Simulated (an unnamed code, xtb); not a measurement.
System: CAuO, net charge 1, singlet state. SMILES: [C-](->[Au+])#[O+]

Atoms: Au1, O2, C3. Bonds: Au1-C3, O2-C3.

Optimised bond lengths (Å) and angles (degrees) at several levels: GFN-FF with xtb; GFN1-xTB with xtb; B3LYP-D3(BJ)/def2-TZVP with the unnamed code.

```
coordinate  GFN-FF  GFN1-xTB  B3LYP-D3(BJ)/def2-TZVP
----------  ------  --------  ----------------------
Au1-C3       1.959     1.836                       …
O2-C3        1.193     1.115                       …
Au1-C3-O2    180.0     180.0                       …
```

Task: What belongs in the gaps?

Result: 
- Au1-C3, B3LYP-D3(BJ)/def2-TZVP: 1.952
- O2-C3, B3LYP-D3(BJ)/def2-TZVP: 1.115
- Au1-C3-O2, B3LYP-D3(BJ)/def2-TZVP: 180.0
